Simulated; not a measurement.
The numbers below are computed, except where a source is named.
Species: neutral rhodium. Configuration: [Kr] 4d7 5s1 5p1 (not the ground configuration). Level of theory: scalar-relativistic Kohn-Sham, SCAN, spin-unpolarised, spherical densities, finite nucleus; meta-GGA in the generalised Kohn-Sham scheme; Fermi nuclear charge, rms radius 4.4945 fm (a radial shooting solver on a logarithmic mesh with Libxc functionals).

Unscreened Slater integrals over Kohn-Sham orbitals (eV).

integral     value
F0(5p,5p)   5.7688
F2(5p,5p)   2.9735
F0(5p,5s)   6.6048
G1(5p,5s)   3.9799
F0(5p,4d)   7.4424
F2(5p,4d)   1.8129
G1(5p,4d)  0.80285
G3(5p,4d)  0.61923
F0(5p,4p)   7.6066
F2(5p,4p)   1.2273
G0(5p,4p)  0.21130
G2(5p,4p)  0.26491
F0(5s,5s)   8.0113
F0(5s,4d)   9.8608
G2(5s,4d)   1.7035
F0(5s,4p)   10.244
G1(5s,4p)  0.58081
F0(4d,4d)   16.665
F2(4d,4d)   8.1843
F4(4d,4d)   5.3074
F0(4d,4p)   19.082
F2(4d,4p)   9.2406
G1(4d,4p)   11.528
G3(4d,4p)   7.0169
F0(4p,4p)   22.760
F2(4p,4p)   11.964

Derived for the open shells (J is the average intra-shell exchange parameter used in DFT+U). 4d: Racah B = F2/49 - 5 F4/441 = 0.1069 eV, C = 35 F4/441 = 0.4212 eV, C/B = 3.94, F4/F2 = 0.648, J = (F2 + F4)/14 = 0.9637 eV. 5p: J = F2/5 = 0.5947 eV.

The calculation behind this took 0.1 s of wall time on one thread (processor not recorded).
